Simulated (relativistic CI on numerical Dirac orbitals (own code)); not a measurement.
**Sensitivity of the levels of Am80+ to α**

Calculated at this level of theory: Dirac-Coulomb-Breit CI, KLI orbitals optimised for each configuration, derivatives by finite differences, unscaled Slater integrals, QED left out (own radial code, finite nucleus).

Configuration list (outside the closed core [Ne]): 3s²3p³, 3s²3p²3d, 3s3p⁴, 3s²3p3d², 3p⁵, 3s3p³3d, 3p³3d², 3s3p²3d². Levels of other configurations are missing.

With x = (α/α₀)² − 1 an excitation energy changes as ω = ω₀ + qx; K = 2q/ω₀ is the relative enhancement. Terms are leading LS components, so labels can repeat.

Lowest level 3s²3p³ ²P°3/2.

```tsv
Level	ω₀ (cm⁻¹)	q (cm⁻¹)
3s²3p²3d ²D3/2	2594218	241600
3s²3p²3d ²D5/2	4824310	2.422e+06
3s²3p³ ⁴S°3/2	9698249	1.42e+07
3s²3p³ ²D°5/2	9819513	1.417e+07
3s²3p³ ²P°1/2	9996538	1.42e+07
3s3p⁴ ⁴P5/2	11933236	1.501e+07
3s²3p²3d ⁴F3/2	12158687	1.464e+07
3s²3p²3d ⁴F5/2	12242289	1.44e+07
3s²3p²3d ⁴D1/2	12245333	1.472e+07
3s²3p²3d ⁴D1/2	12302383	1.462e+07
3s²3p²3d ²D3/2	12328252	1.457e+07
3s²3p²3d ²G7/2	12371529	1.437e+07
3s²3p²3d ²D5/2	12742582	1.453e+07
3s²3p²3d ²P1/2	12910091	1.469e+07
3s²3p²3d ²D3/2	12976089	1.481e+07
3s²3p²3d ⁴D7/2	14311154	1.657e+07
3s²3p²3d ²G9/2	14449685	1.655e+07
3s²3p²3d ²P3/2	14469946	1.659e+07
3s3p³3d ⁴D°5/2	14483343	1.528e+07
3s3p³3d ⁴D°3/2	14502814	1.527e+07
3s²3p²3d ²F5/2	14509230	1.659e+07
3s3p³3d ⁴P°1/2	14537999	1.53e+07
3s3p³3d ²F°7/2	14614434	1.53e+07
```

At this charge energies of transitions that change n are usually good to better than 1 %, and those within a shell (Δn = 0) to a few per cent.

(1) Which transition from the lowest level has the largest |K|?

## Answers

(1) 3s²3p³ ⁴S°3/2 at 9698249 cm⁻¹, K = 2.93.
